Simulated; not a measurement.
Am LX, 36 electrons, occupied as [Kr].

Method: Dirac Kohn-Sham, PBE, spin-unpolarised, spherical densities, point nucleus; computed with a radial shooting solver on a logarithmic mesh with Libxc functionals.

Energy parts (eV):
| part | energy |
|---|---|
| total | -753946.33 |
| kinetic | 961535.37 |
| electron-nucleus | -1837426.11 |
| Hartree | 131985.00 |
| exchange-correlation | -10040.59 |

Orbitals (lengths in bohr, moments of r in powers of bohr; r(max) is where P^2 peaks):
1s1/2: occ. 2; eigenvalue (eV) -128779.0; <r^4> 1.641e-07; <r^2> 0.0002382; r(max) 0.007638; <r> 0.01299
2s1/2: occ. 2; eigenvalue (eV) -27122.50; <r^4> 0.00002179; <r^2> 0.003484; r(max) 0.04613; <r> 0.05365
2p1/2: occ. 2; eigenvalue (eV) -26297.95; <r^4> 0.00001236; <r^2> 0.002385; r(max) 0.03264; <r> 0.04328
2p3/2: occ. 4; eigenvalue (eV) -21790.68; <r^4> 0.00002460; <r^2> 0.003540; r(max) 0.04196; <r> 0.05389
3s1/2: occ. 2; eigenvalue (eV) -9328.465; <r^4> 0.0007294; <r^2> 0.02199; r(max) 0.1296; <r> 0.1382
3p1/2: occ. 2; eigenvalue (eV) -8967.799; <r^4> 0.0006115; <r^2> 0.01964; r(max) 0.1197; <r> 0.1294
3p3/2: occ. 4; eigenvalue (eV) -7883.694; <r^4> 0.0009838; <r^2> 0.02523; r(max) 0.1376; <r> 0.1474
3d3/2: occ. 4; eigenvalue (eV) -7343.887; <r^4> 0.0006035; <r^2> 0.01872; r(max) 0.1053; <r> 0.1266
3d5/2: occ. 6; eigenvalue (eV) -7125.265; <r^4> 0.0006892; <r^2> 0.02017; r(max) 0.1100; <r> 0.1318
4s1/2: occ. 2; eigenvalue (eV) -4452.749; <r^4> 0.01039; <r^2> 0.08640; r(max) 0.2743; <r> 0.2767
4p1/2: occ. 2; eigenvalue (eV) -4292.359; <r^4> 0.009972; <r^2> 0.08387; r(max) 0.2684; <r> 0.2715
4p3/2: occ. 4; eigenvalue (eV) -3924.695; <r^4> 0.01414; <r^2> 0.1004; r(max) 0.2963; <r> 0.2974

The highest occupied level is 4p3/2 at -3924.7 eV. Summed over all electrons, <r^2> = 1.148 bohr^2, which gives a Langevin (diamagnetic) susceptibility term of -0.91 x 10^-6 cm^3/mol. The density falls to 0.001 e/bohr^3 at r = 0.77 bohr.

The calculation behind this took 0.09 s of wall time on one thread (processor not recorded).
